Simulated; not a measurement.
Species: Po IV. Configuration: [Hg] 6p1 (the NIST ground configuration). All-electron calculation, Dirac Kohn-Sham, PBE, spin-unpolarised, spherical densities, point nucleus; open shells fill j = l - 1/2 first. Program: a radial shooting solver on a logarithmic mesh with Libxc functionals.

Unscreened Slater integrals over Kohn-Sham orbitals (cm^-1). Large and small components are both included. Empty in this configuration: 6p3/2.

\begin{tabular}{lr}
integral & value \\ \hline
F0(6p1/2,6p1/2) & 89227 \\
F0(6p1/2,6s1/2) & 94870 \\
G1(6p1/2,6s1/2) & 64338 \\
F0(6p1/2,5d5/2) & 107340 \\
G3(6p1/2,5d5/2) & 14777 \\
F0(6p1/2,5d3/2) & 107880 \\
G1(6p1/2,5d3/2) & 16044 \\
F0(6p1/2,6p3/2) & 84750 \\
G2(6p1/2,6p3/2) & 45120 \\
F0(6s1/2,6s1/2) & 102180 \\
F0(6s1/2,5d5/2) & 119800 \\
G2(6s1/2,5d5/2) & 25354 \\
F0(6s1/2,5d3/2) & 120560 \\
G2(6s1/2,5d3/2) & 23149 \\
F0(6s1/2,6p3/2) & 89252 \\
G1(6s1/2,6p3/2) & 53901 \\
F0(5d5/2,5d5/2) & 167600 \\
F2(5d5/2,5d5/2) & 88213 \\
F4(5d5/2,5d5/2) & 59246 \\
F0(5d5/2,5d3/2) & 170240 \\
F2(5d5/2,5d3/2) & 89525 \\
G2(5d5/2,5d3/2) & 89356 \\
G4(5d5/2,5d3/2) & 60048 \\
F0(5d5/2,6p3/2) & 98836 \\
F2(5d5/2,6p3/2) & 32402 \\
G1(5d5/2,6p3/2) & 11474 \\
G3(5d5/2,6p3/2) & 10278 \\
F0(5d3/2,5d3/2) & 173040 \\
F2(5d3/2,5d3/2) & 91084 \\
F0(5d3/2,6p3/2) & 99262 \\
F2(5d3/2,6p3/2) & 31435 \\
G1(5d3/2,6p3/2) & 10247 \\
G3(5d3/2,6p3/2) & 9440.9 \\
F0(6p3/2,6p3/2) & 81091 \\
F2(6p3/2,6p3/2) & 44649 \\
\end{tabular}

Timing: the run behind this took 0.14 s of wall time on one thread (processor not recorded).
